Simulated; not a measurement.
Reactions of GeH$_{7}$NO$_{3}$Si, SMILES `[OH][GeH2][NH][SiH](O)O`.

Calculated with an electronic-structure code (gas phase, PBE0-D4/def2-TZVP geometries, no zero-point term in ΔE). CCSD(T)/CBS is the MP2 limit (def2-TZVPP, def2-QZVPP) plus CCSD(T) − MP2 in def2-TZVPP, frozen cores. This one scheme is used for every species. DFT in def2-TZVPP. For Ge outer-core shells are correlated without core-valence functions, which leaves a few kJ/mol of doubt a bond. Scalar relativity is left out up to krypton. One conformer a species, not always the lowest.

| reaction | PBE-D4 (eV) | ωB97X-V (eV) |
| --- | --- | --- |
| `[OH][GeH2][NH][SiH](O)O` + `O[SiH3]` → `[OH][GeH2][O][SiH3]` + `N[SiH](O)O` | -0.15 | -0.21 |
| `[OH][GeH2][NH][SiH](O)O` + `CC1=CN1` → `[OH][GeH2][C]1=CN1` + `CN[SiH](O)O` | 0.96 | 0.96 |
| `[OH][GeH2][NH][SiH](O)O` + `CN[SiH3]` → `CN([SiH3])[SiH](O)O` + `[NH2][GeH2][OH]` | 0.24 | 0.25 |
| `[OH][GeH2][NH][SiH](O)O` + H₂S → `[OH][GeH2][SH]` + `N[SiH](O)O` | -0.24 | -0.16 |
| `[OH][GeH2][NH][SiH](O)O` + `CBC=O` → `O[SiH2][NH][GeH2][OH]` + `CB(O)C=O` | -0.36 | -0.33 |
| `[OH][GeH2][NH][SiH](O)O` + NH₃ → `[NH2][GeH2][OH]` + `N[SiH](O)O` | 0.33 | 0.32 |
| `[OH][GeH2][NH][SiH](O)O` + `C[SiH2][SiH](Cl)Cl` → `C[SiH2][GeH2][OH]` + `O[SiH](O)N[SiH](Cl)Cl` | -0.42 | -0.44 |
| `[OH][GeH2][NH][SiH](O)O` + `O[SiH](F)S` → `O[SiH](O)S[SiH](O)F` + `[NH2][GeH2][OH]` | 0.09 | 0.21 |
| `[OH][GeH2][NH][SiH](O)O` + CH₃SH → `CS[SiH](O)O` + `[NH2][GeH2][OH]` | 0.25 | 0.36 |
| `[OH][GeH2][NH][SiH](O)O` + `C[SiH2]N` → `C[SiH2]N[SiH](O)O` + `[NH2][GeH2][OH]` | 0.20 | 0.19 |

**Question.** Give the CCSD(T)/CBS values in the same order. (Estimate.)

**Answer.** Computed: -0.18, 0.96, 0.23, -0.15, -0.31, 0.33, -0.46, 0.21, 0.36, 0.18 eV.

Largest T1 diagnostic: 0.016, for `CBC=O`.

Wall times of runs on species here (3 to 15 atoms): PBE-D4/def2-TZVPP single point (25 runs), 0.2 to 15 s each on 2 to 4 threads, plus one NVIDIA H100 GPU for 6 of the runs; PBE0-D4/def2-TZVP vibrational analysis (15 runs), 2.9 s to 5.6 min each on 2 to 4 threads. They ran on various AMD EPYC, Arm Neoverse and Intel Xeon processors (where recorded). Some hosts and some GPUs were shared, and the program was a development build.
